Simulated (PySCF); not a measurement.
Excitations are Tamm–Dancoff values on a coarser integration grid. The basis has no diffuse functions, so Rydberg states are missing or too high.

Cartesian coordinates (Å):
SMILES: SC(S)O
```xyz
8

O     -0.6058     1.3704     0.2337
C      0.0509     0.1507     0.3067
S      1.7538     0.3616    -0.3324
S     -0.7610    -1.1779    -0.6317
H     -0.7613     1.5845    -0.6949
H      0.0847    -0.1142     1.3583
H      2.0664    -0.9392    -0.3961
H     -1.8485    -1.2478     0.1516
```
Charge 0, spin multiplicity 1.

**Question.** What is the computed S1 excitation (TDA), HOMO–LUMO gap, T1 excitation (TDA), S1–T1 gap (TDA) and HOMO (CAM-B3LYP-D3(BJ)/def2-TZVP (PySCF 2.14.0))?

**Answer.** 
```
Item                    Value
-------------------  --------
S1 excitation (TDA)   5.43 eV
HOMO–LUMO gap         9.44 eV
T1 excitation (TDA)   4.88 eV
S1–T1 gap (TDA)       0.55 eV
HOMO                 -8.68 eV
```
